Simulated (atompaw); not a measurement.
# Logarithmic derivatives: Ho (Z = 67), PAW (atompaw)

| Quantity | Value |
| --- | --- |
| Element | holmium (Ho) |
| Generator | atompaw 4.2.0.5 |
| Type | PAW |
| Functional | PBE |
| Relativity | scalar-relativistic |
| Frozen core | [Kr] 4d10 4f10 |
| Valence charge | 11 |
| Reference configuration | 5s2 5p6 5d0 6s0 6p0 (charge +3) |
| Partial waves | 5s (bound); 6s (bound, empty); 5p (bound); 6p (bound, empty); 5d (bound, empty); 5d channel at 0.85 Ry |
| Local potential | ultrasoft scheme with l = 3 at 0 Ry, radius 2.15 bohr |
| Core correction | smooth core density matched at 2.25 bohr |
| Augmentation charge | besselshape compensation charge, radius 2.65 bohr; PAW radius 2.75 bohr; waves and projectors: bloechl |

The phase is arctan(r·u′/u) with u = r·R(r), unwrapped; energies in Ry, scanned from -8 to 5 Ry. A pole is an energy at which the radial function vanishes at the test radius. The pseudo phase is shifted by a multiple of π to meet the all-electron one at the reference energy, and phase errors are pseudo minus all-electron; the curves can meet again beyond the range given. Levels narrower than the energy grid can be missing from the lists of poles.

Q: For each channel, where are the poles, and over which energies does the pseudopotential scatter like the atom?

A:

| channel | radius (bohr) | reference energy (Ry) | poles, all-electron | poles, pseudo | unbroken range about the reference energy with phases within 0.05 rad | phase error 1 Ry above the reference energy (rad) |
| --- | --- | --- | --- | --- | --- | --- |
| s | 2.76 | -1.72 | -5.84, 0.94 | -5.84, 0.86 | below 2.9 | -0.002 |
| p | 2.76 | -1.29 | -3.86, 2.44 | -3.86, 2.42 | the whole range | -0.000 |
| d | 2.76 | -1.83 | -1.17 | -1.17 | the whole range | +0.000 |

Phases in the s channel:

```json
{"E (Ry)": "-8.00", "all-electron": "1.410", "pseudo": "1.410"}
{"E (Ry)": "-7.76", "all-electron": "1.405", "pseudo": "1.405"}
{"E (Ry)": "-7.52", "all-electron": "1.400", "pseudo": "1.400"}
{"E (Ry)": "-7.28", "all-electron": "1.395", "pseudo": "1.394"}
{"E (Ry)": "-7.04", "all-electron": "1.387", "pseudo": "1.387"}
{"E (Ry)": "-6.80", "all-electron": "1.379", "pseudo": "1.378"}
{"E (Ry)": "-6.56", "all-electron": "1.366", "pseudo": "1.366"}
{"E (Ry)": "-6.32", "all-electron": "1.343", "pseudo": "1.343"}
{"E (Ry)": "-6.08", "all-electron": "1.265", "pseudo": "1.265"}
{"E (Ry)": "-5.84", "all-electron": "-1.581", "pseudo": "-1.581"}
{"E (Ry)": "-5.60", "all-electron": "-1.721", "pseudo": "-1.721"}
{"E (Ry)": "-5.36", "all-electron": "-1.750", "pseudo": "-1.751"}
{"E (Ry)": "-5.12", "all-electron": "-1.768", "pseudo": "-1.768"}
{"E (Ry)": "-4.88", "all-electron": "-1.783", "pseudo": "-1.784"}
{"E (Ry)": "-4.64", "all-electron": "-1.798", "pseudo": "-1.798"}
{"E (Ry)": "-4.40", "all-electron": "-1.813", "pseudo": "-1.814"}
{"E (Ry)": "-4.16", "all-electron": "-1.831", "pseudo": "-1.831"}
{"E (Ry)": "-3.92", "all-electron": "-1.851", "pseudo": "-1.851"}
{"E (Ry)": "-3.68", "all-electron": "-1.874", "pseudo": "-1.875"}
{"E (Ry)": "-3.44", "all-electron": "-1.904", "pseudo": "-1.904"}
{"E (Ry)": "-3.20", "all-electron": "-1.940", "pseudo": "-1.941"}
{"E (Ry)": "-2.96", "all-electron": "-1.989", "pseudo": "-1.990"}
{"E (Ry)": "-2.72", "all-electron": "-2.057", "pseudo": "-2.057"}
{"E (Ry)": "-2.48", "all-electron": "-2.155", "pseudo": "-2.156"}
{"E (Ry)": "-2.24", "all-electron": "-2.312", "pseudo": "-2.312"}
{"E (Ry)": "-2.00", "all-electron": "-2.579", "pseudo": "-2.579"}
{"E (Ry)": "-1.76", "all-electron": "-3.030", "pseudo": "-3.030"}
{"E (Ry)": "-1.52", "all-electron": "-3.587", "pseudo": "-3.587"}
{"E (Ry)": "-1.28", "all-electron": "-4.002", "pseudo": "-4.003"}
{"E (Ry)": "-1.04", "all-electron": "-4.244", "pseudo": "-4.245"}
{"E (Ry)": "-0.80", "all-electron": "-4.387", "pseudo": "-4.389"}
{"E (Ry)": "-0.56", "all-electron": "-4.480", "pseudo": "-4.482"}
{"E (Ry)": "-0.32", "all-electron": "-4.544", "pseudo": "-4.547"}
{"E (Ry)": "-0.08", "all-electron": "-4.592", "pseudo": "-4.595"}
{"E (Ry)": "0.16", "all-electron": "-4.629", "pseudo": "-4.633"}
{"E (Ry)": "0.40", "all-electron": "-4.659", "pseudo": "-4.664"}
{"E (Ry)": "0.64", "all-electron": "-4.685", "pseudo": "-4.690"}
{"E (Ry)": "0.88", "all-electron": "-4.707", "pseudo": "-4.714"}
{"E (Ry)": "1.12", "all-electron": "-4.727", "pseudo": "-4.735"}
{"E (Ry)": "1.36", "all-electron": "-4.746", "pseudo": "-4.755"}
{"E (Ry)": "1.60", "all-electron": "-4.763", "pseudo": "-4.775"}
{"E (Ry)": "1.84", "all-electron": "-4.781", "pseudo": "-4.796"}
{"E (Ry)": "2.08", "all-electron": "-4.798", "pseudo": "-4.817"}
{"E (Ry)": "2.32", "all-electron": "-4.817", "pseudo": "-4.841"}
{"E (Ry)": "2.56", "all-electron": "-4.836", "pseudo": "-4.869"}
{"E (Ry)": "2.80", "all-electron": "-4.858", "pseudo": "-4.903"}
{"E (Ry)": "3.04", "all-electron": "-4.883", "pseudo": "-4.946"}
{"E (Ry)": "3.28", "all-electron": "-4.912", "pseudo": "-5.005"}
{"E (Ry)": "3.52", "all-electron": "-4.948", "pseudo": "-5.096"}
{"E (Ry)": "3.76", "all-electron": "-4.994", "pseudo": "-5.251"}
{"E (Ry)": "4.00", "all-electron": "-5.056", "pseudo": "-5.565"}
{"E (Ry)": "4.24", "all-electron": "-5.147", "pseudo": "-6.225"}
{"E (Ry)": "4.48", "all-electron": "-5.292", "pseudo": "-6.952"}
{"E (Ry)": "4.72", "all-electron": "-5.544", "pseudo": "-7.322"}
{"E (Ry)": "4.96", "all-electron": "-5.999", "pseudo": "-7.498"}
```

Cost: the atompaw run behind this needed 28 s on one thread (processor not recorded).
